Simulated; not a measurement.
`NCB(O)O` + `[SiH3][O][GeH3]` → `OB(O)[O][GeH3]` + `NC[SiH3]`  (redistribution)

Computed with an electronic-structure code on PBE0-D4/def2-TZVP structures; ΔE is electronic, products minus reactants. CCSD(T)/CBS is the MP2 limit (def2-TZVPP, def2-QZVPP) plus CCSD(T) − MP2 in def2-TZVPP, frozen cores. Functionals use def2-TZVPP. B3LYP here is the variant with VWN-RPA as its local correlation; programs differ in this. For Ge outer-core shells are correlated without core-valence functions, which leaves a few kJ/mol of doubt a bond. Scalar relativity is left out up to krypton. Each species was taken in one conformer, which may not be the lowest.

`NCB(O)O`:

```xyz
11

N    -0.369    0.403   -1.447
C     0.509    0.558   -0.279
B     0.005   -0.391    0.882
O     0.789   -0.642    1.966
O    -1.240   -0.930    0.783
H    -0.316    1.203   -2.063
H    -0.090   -0.402   -1.994
H     0.411    1.586    0.089
H     1.577    0.424   -0.495
H     0.344   -1.201    2.609
H    -1.619   -0.608   -0.051
```

`[SiH3][O][GeH3]`:

Cartesian coordinates in Å:
```
Si 0.021 -0.871 1.284
O 0.663 0.151 0.185
Ge 0.070 0.921 -1.301
H -1.174 -0.270 1.941
H 1.054 -1.156 2.310
H -0.404 -2.147 0.643
H 1.243 1.755 -1.827
H -1.139 1.801 -0.942
H -0.333 -0.184 -2.292
```

`OB(O)[O][GeH3]`:

Z-matrix (Å, degrees):
```
Ge
O 1 1.793
H 1 1.534 2 108.9
H 1 1.534 2 108.9 3 122.1
H 1 1.533 2 103.8 3 -118.9
B 2 1.358 1 123.6 3 -61.0
O 6 1.370 2 121.1 1 -180.0
O 6 1.370 2 119.9 1 0.0
H 7 0.959 6 111.6 2 -0.0
H 8 0.959 6 112.5 2 -180.0
```

`NC[SiH3]`:

```xyz
10

N    -0.753    0.393   -1.253
C     0.456   -0.012   -0.546
Si    0.136   -0.060    1.309
H    -1.496   -0.280   -1.113
H    -0.593    0.455   -2.250
H     1.233    0.740   -0.717
H     0.884   -0.975   -0.869
H    -1.027   -0.950    1.587
H    -0.168    1.295    1.834
H     1.327   -0.606    2.018
```

```tsv
level	ΔE (kJ/mol)	difference from CCSD(T)/CBS
PBE-D4	-7.7	-4.2
r2SCAN-D4	-6.5	-3.0
B3LYP-D4	-5.0	-1.5
ωB97X-V	-4.4	-0.9
PBE	-7.6	-4.1
SCS-MP2/def2-TZVPP	-1.8	1.7
CCSD/def2-TZVPP	-5.4	-1.9
MP2/def2-QZVPP	-1.0	2.5
SCS-MP2/def2-QZVPP	-0.6	2.9
MP2/CBS(def2)	-0.6	2.9
CCSD(T)/CBS	-3.5	0
```

Largest T1 diagnostic among the species: 0.012.

CCSD(T)/CBS has its own doubt, a few kJ/mol and more with outer-core shells, so smaller differences from it don't rank the levels.

Wall-clock times of runs on species here (9 to 11 atoms): PBE-D4/def2-TZVPP single point (4 runs), 0.85 to 2 s each; r2SCAN-D4/def2-TZVPP single point (4 runs), 1.3 to 3.9 s each; B3LYP-D4/def2-TZVPP single point (4 runs), 1.3 to 3.2 s each; MP2/def2-QZVPP single point (4 runs), 6.5 to 14 s each; PBE0-D4/def2-TZVP relaxation (4 runs), 8.5 to 18 s each; PBE0-D4/def2-TZVP vibrational analysis (3 runs), 58 to 81 s each. They ran on 2 to 4 threads of AMD EPYC 9B45 or Arm Neoverse V2 (where recorded). Some hosts were shared, so the times are rough. The program was a development build.
